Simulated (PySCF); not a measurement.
# A survey of $^{31}$P NMR shifts

PySCF calculation with shielding tensors at PBE0/pcSseg-1 (GIAO) and geometry from GFN2-xTB; one conformer, one averaged value for each set of equivalent atoms, no solvent, non-relativistic Hamiltonian.

Shieldings were converted by a linear fit to measured shifts: $^{31}$P: δ = 270.09 − 0.828σ (rms 18.1 ppm, 64 shifts vs H3PO4, solution or neat liquid). Occasional misses reach two or three times the rms, and more in compound classes unlike the fitted ones.

Give the $^{31}$P shifts of `C=P1(P(C)C)[C@@H](C)[C@@H]1C`, `C=P1(CC)CCPCC1`, `CCCP1CCPCC1`, `C=P1(C)CCP(C)CC1`, `CP1(=N[SiH3])CC1`, `CCP1CCP(C)CC1`, `Cn1cpc(Cl)n1`.

Answers


| compound | environment | δ (ppm) |
| --- | --- | --- |
| [CH2:1]=[P:2]1([P:3]([CH3:4])[CH3:5])[C@@H:6]([CH3:7])[C@@H:8]1[CH3:9] | P3: phosphorus bonded to 2 C, P | -38.1 |
| [CH2:1]=[P:2]1([P:3]([CH3:4])[CH3:5])[C@@H:6]([CH3:7])[C@@H:8]1[CH3:9] | P2: phosphorus bonded to 3 C, P, in a 3-membered ring | -75.6 |
| [CH2:1]=[P:2]1([CH2:3][CH3:4])[CH2:5][CH2:6][PH:7][CH2:8][CH2:9]1 | P2: phosphorus bonded to 4 C, in a 6-membered ring | 8.8 |
| [CH2:1]=[P:2]1([CH2:3][CH3:4])[CH2:5][CH2:6][PH:7][CH2:8][CH2:9]1 | P7: phosphorus bonded to 2 C, H, in a 6-membered ring | -77.0 |
| [CH3:1][CH2:2][CH2:3][P:4]1[CH2:5][CH2:6][PH:7][CH2:8][CH2:9]1 | P4: phosphorus bonded to 3 C, in a 6-membered ring | -59.1 |
| [CH3:1][CH2:2][CH2:3][P:4]1[CH2:5][CH2:6][PH:7][CH2:8][CH2:9]1 | P7: phosphorus bonded to 2 C, H, in a 6-membered ring | -103.7 |
| [CH2:1]=[P:2]1([CH3:3])[CH2:4][CH2:5][P:6]([CH3:7])[CH2:8][CH2:9]1 | P2: phosphorus bonded to 4 C, in a 6-membered ring | 6.6 |
| [CH2:1]=[P:2]1([CH3:3])[CH2:4][CH2:5][P:6]([CH3:7])[CH2:8][CH2:9]1 | P6: phosphorus bonded to 3 C, in a 6-membered ring | -41.4 |
| CP1(=N[SiH3])CC1 | phosphorus bonded to 3 C, N, in a 3-membered ring | -82.5 |
| [CH3:1][CH2:2][P:3]1[CH2:4][CH2:5][P:6]([CH3:7])[CH2:8][CH2:9]1 | P3: phosphorus bonded to 3 C, in a 6-membered ring | -36.1 |
| [CH3:1][CH2:2][P:3]1[CH2:4][CH2:5][P:6]([CH3:7])[CH2:8][CH2:9]1 | P6: phosphorus bonded to 3 C, in a 6-membered ring | -47.8 |
| Cn1cpc(Cl)n1 | phosphorus bonded to 2 C, in a 5-membered ring | 101.3 |

Run times: 7 timed runs behind this (PBE0/pcSseg-1 NMR shielding; inputs of 11 to 25 atoms) needed 16 s to 3.8 min of wall time each (median 1.7 min), on one thread of Arm Neoverse N1 or Arm Neoverse V1 (where recorded). Some hosts were shared with other jobs, which can slow a run.
